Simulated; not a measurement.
Reactions of `[OH][AlH][CH2]O[SiH3]`.

Isolated molecules relaxed with PBE0-D4/def2-TZVP; ΔE leaves out vibrations. CBS: MP2 limit from def2 TZ/QZ plus the TZ coupled-cluster correction, frozen cores. This one scheme is used for every species. DFT in def2-TZVPP. def2 core potentials past Kr. For I outer-core shells are correlated without core-valence functions, which leaves a few kJ/mol of doubt a bond. Each species was taken in one conformer, which may not be the lowest.

```
                                                                               reaction  HF/CBS(def2) (kJ/mol)  ωB97X-V (kJ/mol)  PBE-D4 (kJ/mol)  PBE0-D4 (kJ/mol)  CCSD(T)/CBS(def2) (kJ/mol)
                          `[OH][AlH][CH2]O[SiH3]` + BH₃ → `[BH2][AlH][OH]` + `CO[SiH3]`                     -9                10               11                 9                          11
                    `[OH][AlH][CH2]O[SiH3]` + `C#CN` → `N[SiH3]` + `C#CO[CH2][AlH][OH]`                     47                38               38                38                          41
                                       `[OH][AlH][CH2]O[SiH3]` → `C[O][Al]([OH])[SiH3]`                    -85               -76              -84               -83                         -76
                           `[OH][AlH][CH2]O[SiH3]` + H₂S → `[OH][AlH][SH]` + `CO[SiH3]`                   -158              -131             -123              -129                        -132
                    `[OH][AlH][CH2]O[SiH3]` + `FCOCS` → `[OH][AlH][O]CF` + `[SiH3]OCCS`                   -241              -210             -193              -203                        -216
                `[OH][AlH][CH2]O[SiH3]` + `C=COC=C` → `C=C[O][AlH][OH]` + `C=CCO[SiH3]`                   -220              -182             -162              -173                        -190
`[OH][AlH][CH2]O[SiH3]` + `F[SiH2]B[SiH3]` → `[SiH3]B[SiH3]` + `[OH][AlH][CH2]O[SiH2]F`                    -31               -22              -19               -20                         -23
                             `[OH][AlH][CH2]O[SiH3]` + NH₃ → `NCO[SiH3]` + `[OH][AlH2]`                     -4                20               30                27                          28
                             `[OH][AlH][CH2]O[SiH3]` + HI → `[OH][AlH][I]` + `CO[SiH3]`                   -208              -173             -163              -173                        -178
              `[OH][AlH][CH2]O[SiH3]` + `N[SiH3]` → `[OH][AlH][CH2]N[SiH3]` + `O[SiH3]`                    -15               -17              -18               -21                         -20
```

Largest T1 diagnostic: 0.014, for `[SiH3]B[SiH3]`.

Wall-clock times of runs on species here (2 to 13 atoms): PBE-D4/def2-TZVPP single point (26 runs), 0.2 to 3.7 s each on 2 to 4 threads, plus one NVIDIA H100 GPU for one of the runs; wB97X-V/def2-TZVPP single point (26 runs), 0.45 to 12 s each on 2 to 4 threads, plus one NVIDIA H100 GPU for one of the runs; PBE0-D4/def2-TZVP relaxation (26 runs), 0.6 s to 1.8 min each on 2 to 4 threads, plus one NVIDIA H100 GPU for one of the runs; PBE0-D4/def2-TZVP vibrational analysis (22 runs), 2.9 s to 4.7 min each on 2 to 4 threads. They ran on various AMD EPYC, Arm Neoverse and Intel Xeon processors (where recorded). Some hosts and some GPUs were shared, so the times are rough. The program was a development build.
